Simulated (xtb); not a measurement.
C4H9AlO, SMILES C=C[CH2][Al]([CH3])[OH]. All values are semi-empirical tight-binding results from xtb (GFN2-xTB unless named), good for trends rather than for accurate numbers. Geometry: GFN2-xTB. Other conformers were not sampled.

For metal compounds this method's bond lengths and energies can be far off.

### Question
Estimate the properties. (An estimate is asked for; the answer gives what the named calculation found.)

### Answer

| Item | Value |
|---|---|
| orbital gap | 3.58 eV |
| zero-point energy | 71.9 kcal/mol |
| G − E(el) at 298.15 K (modified RRHO) | 49.9 kcal/mol |
